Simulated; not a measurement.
## Cost against result

Saddle point of CH11NSi2, singlet (Si₂H₆ ([SiH3][SiH3]) + CH₅N ([CH3][NH2]) → CH₇NSi ([CH3][NH][SiH3]) + SiH₄; bonds formed: Si1–N7, Si2–H6; bonds broken: Si1–Si2, H6–N7), PBE0-D4/def2-TZVP structure:

```
atom    x (Å)    y (Å)    z (Å)
 Si1  -1.2193   0.5287  -0.6852
 Si2   0.5334  -2.0110  -0.6935
  H3  -1.1392   0.2623  -2.1315
  H4  -1.9191  -0.4416   0.1764
  H5  -1.9165   1.8457  -0.5038
  H6   0.8923   0.1153  -0.3108
  N7   0.4204   1.0664  -0.0049
  C8   0.4588   1.1732   1.4621
  H9   0.5051  -2.8354   0.5695
 H10  -0.5801  -2.6294  -1.5001
 H11   1.7667  -2.5191  -1.3939
 H12   0.7897   1.8996  -0.4606
 H13   1.4344   1.5284   1.7911
 H14  -0.3188   1.8466   1.8231
 H15   0.2920   0.1703   1.8621
```

Barriers are electronic and count from the start structure reached by relaxing down the imaginary mode.

Basis: as named in each row; cores frozen in the correlated methods. B3LYP uses VWN-RPA correlation. Extrapolation: Hartree–Fock as exp(−7.88 √X), correlation as X^−2.97.

Times are rough, for one single point on 8 threads of a shared host (Arm Neoverse V1).

The estimate by CCSD(T) at an estimated basis limit (MP2 extrapolated from triple and quadruple zeta, plus CCSD(T) − MP2 in triple zeta) is 163.7 kJ/mol.

```tsv
method	basis	time (s)	barrier (kJ/mol)	method less estimate
HF	STO-3G	under 1	376.9	213.3
PBE-D4	STO-3G	under 1	242.7	79.1
SPW92	def2-SVP	under 1	118.2	-45.4
B3LYP-D4	6-31G	under 1	152.6	-11.1
PBE-D4	def2-SVP	under 1	144.7	-18.9
PBE0-D4	def2-SVP	under 1	157.3	-6.3
SPW92	def2-TZVPP	1	115.3	-48.4
PBE-D4	def2-TZVPP	2	139.3	-24.4
BLYP-D4	def2-TZVPP	2	148.2	-15.4
B3LYP-D4	def2-TZVPP	2	157.9	-5.8
BHLYP-D4	def2-TZVPP	2	172.3	8.7
PBE0-D4	def2-TZVPP	2	150.8	-12.9
CAM-B3LYP-D4	def2-TZVPP	2	164.4	0.7
wB97M-V	def2-SVP	3	162.8	-0.8
r2SCAN-D4	def2-TZVPP	3	150.8	-12.9
CCSD(T)	def2-SVP	4	184.0	20.3
r2SCAN0-D4	def2-TZVPP	4	157.3	-6.3
RPA on PBE	def2-TZVPP	4	166.1	2.5
B2PLYP	def2-TZVPP	4	164.4	0.8
PBE-QIDH	def2-TZVPP	4	160.5	-3.2
wB97X-V	def2-TZVPP	6	170.3	6.6
B97M-V	def2-TZVPP	6	164.8	1.2
wB97M-V	def2-TZVPP	6	159.0	-4.7
MP2	def2-QZVPP	21	160.1	-3.6
CCSD(T)	def2-TZVPP	140	164.8	1.1
```

All methods are single points on the PBE0-D4 structures.

T1 diagnostic: at most 0.013.

Labels in which every atom is bracketed show which atoms are joined, not bond orders.
